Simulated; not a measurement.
Values are calculated unless marked as measured or tabulated.
Problem. Isoelectronic series with 56 electrons, each ion in its NIST ground configuration. Level of theory: non-relativistic Kohn-Sham, PBEsol, spin-polarised, spherical densities, point nucleus; open shells are filled with parallel spins first (spin-orbit coupling, left out, can overturn this in heavy ions) (a radial shooting solver on a logarithmic mesh with Libxc functionals). Total energies (hartree) and screening constants sigma, defined by e = -(Z - sigma)^2 / (2 n^2) hartree (* marks an orbital that is empty in some or all of the ions):

| ion | configuration | E (hartree) | 5s down* | 5s up* | 4f down | 4f up | 4d down |
|---|---|---|---|---|---|---|---|
| Bi27+ | [Kr] 4d10 4f10 | -19765.6260 | 45.996 | 45.932 | 50.076 | 49.954 | 45.677 |
| Fr31+ | [Kr] 4d10 4f10 | -22011.3643 | 45.734 | 45.674 | 49.761 | 49.642 | 45.459 |
| Ac33+ | [Kr] 4d10 4f10 | -23180.8564 | 45.618 | 45.560 | 49.623 | 49.505 | 45.361 |
| Pa35+ | [Kr] 4d10 4f10 | -24381.4193 | 45.510 | 45.454 | 49.496 | 49.379 | 45.270 |
| Np37+ | [Kr] 4d10 4f10 | -25613.0458 | 45.410 | 45.356 | 49.378 | 49.262 | 45.185 |
| Am39+ | [Kr] 4d10 4f10 | -26875.7301 | 45.317 | 45.264 | 49.268 | 49.154 | 45.106 |
| Bk41+ | [Kr] 4d10 4f10 | -28169.4667 | 45.230 | 45.178 | 49.166 | 49.053 | 45.032 |
| Es43+ | [Kr] 4d10 4f10 | -29494.2512 | 45.148 | 45.097 | 49.071 | 48.959 | 44.962 |
| Md45+ | [Kr] 4d10 4f10 | -30850.0794 | 45.072 | 45.022 | 48.982 | 48.870 | 44.896 |
| Lr47+ | [Kr] 4d10 4f10 | -32236.9477 | 45.000 | 44.951 | 48.899 | 48.788 | 44.834 |

Estimate the row of At29+ ([Kr] 4d10 4f10).

Solution. E (hartree) -20872.9510; 5s down* 45.859; 5s up* 45.798; 4f down 49.912; 4f up 49.791; 4d down 45.564.

Run times: 11 timed runs behind this took 0.12 to 0.13 s of wall time each (median 0.13 s), on one thread (processor not recorded).
